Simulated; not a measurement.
A set of 12 reactions (substitution), with CCSD(T)/CBS values in kJ/mol:

```csv
reaction,ΔE
`[CH3][InH][CH2]O` + `CC(O)F` → `CC(F)OCO` + `[CH3][InH2]`,0.4
`CC(=O)CC(C)=O` + CH₃OH → `COC` + `CC(=O)CC=O`,75.2
`COB(F)O[SiH3]` + `C=COCO` → `C=COCOC` + `OB(F)O[SiH3]`,-15.5
`CB(N)Cl` + `CB(N)O` → `COB(C)N` + `NBCl`,104.1
`O=Cc1ccco1` + `O=CO` → `O=COC=O` + `c1ccoc1`,36.6
`C#[C][GeH2][SbH2]` + H–F → `C#CF` + `[GeH3][SbH2]`,167.9
`CCNC` + `OBCl` → `CCOBCl` + CH₃NH₂,21.9
`NC/N=C/[SiH3]` + H₂S → `NC/N=C/S` + SiH₄,4.3
`BCC(F)Br` + HCl → `BCC(Cl)Br` + H–F,-13.0
`BC(O)OBCl` + CH₃OH → `BC(O)OC` + `OBCl`,-35.1
`C[O][W]([OH])([OH])([OH])=[S]` + `CNCO` → `CN(C)CO` + `[OH][W]([OH])([OH])([OH])=[S]`,-17.7
`COCO` + CH₃SH → `COCSC` + H₂O,-26.5
```

Computed with an electronic-structure code on PBE0-D4/def2-TZVP structures; ΔE is electronic, products minus reactants. CCSD(T)/CBS adds triple-zeta CCSD(T) − MP2 to the extrapolated MP2 energy (def2 sets, frozen cores). This one scheme is used for every species. Double bonds are as drawn, so ΔE can hold a change between cis and trans. Functionals use def2-TZVPP. B3LYP here is the variant with VWN-RPA as its local correlation; programs differ in this. def2 core potentials past Kr. For Br, Ge, In, Sb, W outer-core shells are correlated without core-valence functions, which leaves a few kJ/mol of doubt a bond. Scalar relativity is left out up to krypton. One conformer a species, not always the lowest. Close contacts that the SMILES don't draw, and that count in the energies: O···B 1.70 Å in `BC(O)OBCl`; O···B 1.65 Å in `BC(O)OC`.

Q: Give the mean, mean absolute and largest difference (level minus CCSD(T)/CBS, kJ/mol) for: PBE-D4, r2SCAN-D4, B3LYP-D4, r2SCAN, PBE0, HF/def2-TZVPP, MP2/def2-TZVPP, SCS-MP2/def2-TZVPP, CCSD/def2-TZVPP, CCSD(T)/def2-TZVPP, HF/def2-QZVPP, MP2/def2-QZVPP, HF/CBS(def2), MP2/CBS(def2). (Estimate.)

A: Computed: 
```tsv
level	mean	mean absolute	largest
PBE-D4	-3.0	6.9	-32.0
r2SCAN-D4	-1.9	7.1	-25.2
B3LYP-D4	-2.1	7.4	-24.2
r2SCAN	-1.9	7.6	-26.6
PBE0	-1.5	7.0	-29.5
HF/def2-TZVPP	-1.0	14.1	29.9
MP2/def2-TZVPP	0.2	3.4	9.8
SCS-MP2/def2-TZVPP	-0.6	2.7	6.2
CCSD/def2-TZVPP	-0.1	4.5	11.4
CCSD(T)/def2-TZVPP	-0.6	3.3	7.4
HF/def2-QZVPP	-1.0	14.4	29.4
MP2/def2-QZVPP	0.5	4.9	12.0
HF/CBS(def2)	-1.0	14.4	29.3
MP2/CBS(def2)	0.8	6.2	14.1
```

The largest T1 diagnostic in the set is 0.022, for `[OH][W]([OH])([OH])([OH])=[S]` (customary mark 0.02).

CCSD(T)/CBS is a level of theory with its own doubt, and the functionals carry their triple-zeta basis error, so these figures describe this set and don't rank the functionals.

Wall times of runs on species here (2 to 15 atoms): PBE-D4/def2-TZVPP single point (45 runs), 0.2 to 11 s each on 2 to 4 threads, plus one NVIDIA H100 GPU for 5 of the runs; r2SCAN-D4/def2-TZVPP single point (45 runs), 0.45 to 18 s each on 2 to 4 threads, plus one NVIDIA H100 GPU for 5 of the runs; PBE0-D4/def2-TZVP relaxation (45 runs), 0.6 s to 2.1 min each on 2 to 4 threads, plus one NVIDIA H100 GPU for 6 of the runs; PBE0-D4/def2-TZVP vibrational analysis (35 runs), 0.8 s to 4.6 min each on 2 to 4 threads, plus one NVIDIA H100 GPU for 2 of the runs. They ran on various AMD EPYC, Arm Neoverse and Intel Xeon processors (where recorded). Some hosts and some GPUs were shared with other jobs. The program was a development build.
